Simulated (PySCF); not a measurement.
Isomers of C2H2N2. All species are isolated molecules in the gas phase. Strings in code marks are SMILES.

Calculation: PySCF with B3LYP-D3(BJ)/def2-TZVP. B3LYP has the VWN-RPA correlation part, as in Gaussian. 

| species | HOMO (eV) | dipole moment (D) | LUMO (eV) |
|---|---|---|---|
| `C(#N)N=C` | (withheld) | 4.52 | -2.77 |
| `N=C=C=N` | -6.14 | (withheld) | -2.94 |
| `[H]/N=c1\cn1` | -7.22 | 4.01 | -2.02 |

Some entries are withheld; supply them.


- `C(#N)N=C`, HOMO (eV): -8.34
- `N=C=C=N`, dipole moment (D): 0.00
